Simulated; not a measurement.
Ts I, configuration [Rn] 5f14 6d10 7s2 7p5 (a chosen configuration; the ground configuration is not known). Calculated with a radial shooting solver on a logarithmic mesh with Libxc functionals: scalar-relativistic Kohn-Sham, PBE, spin-unpolarised, spherical densities, point nucleus.

Normalised radial functions P(r) = r R(r), r in bohr:

r	5d	7p
0.0009489	0.0001	0.0024
0.001307	0.0002	0.0039
0.001785	0.0005	0.0061
0.002458	0.0011	0.0097
0.003386	0.0025	0.0152
0.004625	0.0055	0.0232
0.00637	0.0121	0.0349
0.008772	0.0264	0.0502
0.01198	0.0549	0.0673
0.0165	0.1117	0.0822
0.02273	0.2140	0.0841
0.03105	0.3696	0.0596
0.04276	0.5670	-0.0014
0.05888	0.7024	-0.0802
0.08044	0.5844	-0.1139
0.1108	0.0467	-0.0368
0.1526	-0.7019	0.1124
0.2084	-0.9309	0.1387
0.287	-0.0963	-0.0604
0.3921	1.1586	-0.2157
0.54	1.6029	-0.0189
0.7436	1.0137	0.2953
1.016	0.3464	0.2300
1.399	0.0573	-0.2156
1.927	0.0040	-0.6039
2.632	0.0001	-0.6632
3.625	0.0000	-0.4684
4.992	0.0000	-0.2245
6.819	0.0000	-0.0736
9.391	0.0000	-0.0137

5d: eigenvalue -370.17 eV, 2 radial nodes at r = 0.113, 0.294 bohr, <r> = 0.544 bohr, 90 % of the charge inside 0.781 bohr. 7p: eigenvalue -6.137 eV, 5 radial nodes at r = 0.0425, 0.120, 0.266, 0.549, 1.22 bohr, <r> = 2.86 bohr, 90 % of the charge inside 4.25 bohr.

Timing: the run behind this took 0.24 s of wall time on one thread (processor not recorded).
